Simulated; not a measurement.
One start relaxed at several levels (unnamed code in def2-TZVP with def2 ECPs; correlated levels with the program's default frozen cores; the program runs unrestricted): MoO2, multiplicity 5.

```xyz
3

Mo     0.0097     0.0355    -0.6186
O      1.7299     0.0106     0.3172
O     -1.7395    -0.0461     0.3014
```
Charge 0, spin multiplicity 5.

MP2 started from a stationary point reached with r2SCANh/def2-TZVP with def2 ECPs. Bonds are judged by distance (1.2 times the sum of covalent radii, 1.32 for bridging hydrogen, 1.5 where pieces are held stiffly; atoms across a flat four-ring of two O, N, S or halogen bridges, and doubly bridged s-block atoms, are not joined).

The multiplicity alone is fixed; the levels may sit in different spatial states.

```json
[
 {"level": "r2SCANh", "first stationary point": "minimum", "lowering from it (kcal/mol)": "0.0", "final structure": "same bonds, bent, 139°", "point group": "Cs", "Mo–O bonds (Å)": "1.676 to 1.903", "lowest mode (cm⁻¹)": "189", "rough cost (core-s, shared machine)": "100"},
 {"level": "CAM-B3LYP", "first stationary point": "minimum", "lowering from it (kcal/mol)": "0.0", "final structure": "same bonds, bent, 139°", "point group": "Cs", "Mo–O bonds (Å)": "1.668 to 1.929", "lowest mode (cm⁻¹)": "199", "rough cost (core-s, shared machine)": "60"},
 {"level": "MP2", "first stationary point": "minimum", "lowering from it (kcal/mol)": "0.0", "final structure": "…", "point group": "Cs", "Mo–O bonds (Å)": "…", "lowest mode (cm⁻¹)": "…", "rough cost (core-s, shared machine)": "100 (from a pre-relaxed start)"}
]
```

**Question.** Estimate the withheld MP2 entries.

**Answer.** 
- MP2, final structure: same bonds, bent, 136°
- MP2, Mo–O bonds (Å): 1.632 to 1.927
- MP2, lowest mode (cm⁻¹): 234

Spin–orbit coupling is left out, which matters for heavy atoms.
r2SCANh: At this level the state lies 49.5 kcal/mol above the end found at multiplicity 3.
r2SCANh: At the end point <S²> = 6.02.
CAM-B3LYP: At this level the state lies 49.3 kcal/mol above the end found at multiplicity 3.
CAM-B3LYP: At the end point <S²> = 6.01.
MP2: At this level the state lies 72.8 kcal/mol above the end found at multiplicity 1.
MP2: <S²> of the reference determinant is 6.12 against 6.00 for a pure state.
